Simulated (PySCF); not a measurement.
PySCF was given this input:
```python
from pyscf import gto, scf

mol = gto.Mole()
mol.atom = '''
    C    -0.02689703    0.01898413    2.00101260
    C    -0.00904766   -0.04049079    0.66114669
    C     0.00789498   -0.42450959   -0.53346907
    C     0.02444904    0.23607485   -1.86598431
    H    -0.95631018    0.02398960    2.57125672
    H     0.88696065    0.03044252    2.59575182
    H    -0.01375398    1.34661131   -1.85047335
    H     0.93433358   -0.04072948   -2.41968026
    H    -0.82962597   -0.10066542   -2.47309051
'''
mol.basis = 'aug-cc-pvdz'
mol.charge = -1
mol.verbose = 4
mol.build()

mf = scf.RHF(mol)
mf.kernel()
```

### Question
What does this run give for the HOMO energy, total energy, Mulliken (on the basis functions themselves) charges in atom order, number of basis functions, HOMO-LUMO gap, nuclear repulsion energy?

### Answer

The HOMO energy is -1.28 eV, the total energy comes out as -154.2755 Eh and the Mulliken (on the basis functions themselves) charges in atom order is C1 0.54, C2 -0.13, C3 -0.78, C4 0.26, H5 -0.33, H6 -0.33, H7 -0.20, H8 -0.01, H9 -0.01. With the diffuse functions of this basis, such Mulliken charges are artefacts of the partition and don't show where the anion's extra charge sits. The number of basis functions is 137 and the HOMO-LUMO gap is 5.09 eV; the LUMO lies above zero, so it is unbound and the gap depends on how diffuse the basis is. The nuclear repulsion energy comes out as 94.2416 Eh.
